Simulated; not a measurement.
The gradient vanishes at this geometry of C2H9NSi (drawn as C[C@H](N)[SiH3]) (point group C1).

```xyz
13

C     -0.3331    -1.4033    -0.0440
C      0.1996    -0.0615     0.4510
N     -0.7526     0.7365     1.2189
Si     0.8538     1.0422    -0.9409
H     -1.1677    -1.2647    -0.7386
H     -0.6984    -2.0068     0.7939
H      0.4373    -1.9821    -0.5615
H      1.0605    -0.2481     1.1058
H     -1.0740     0.2288     2.0362
H     -1.5737     0.9438     0.6620
H      1.7439     0.2695    -1.8520
H     -0.3022     1.5464    -1.7368
H      1.6067     2.1993    -0.3941
```
Charge 0, spin multiplicity 1.

Task: A frequency calculation with PBE0/def2-TZVP, restricted follows. What does it show?

Result: Minimum. Vibrational wavenumbers (cm⁻¹): 142, 208, 229, 275, 302, 384 (the lowest ones).
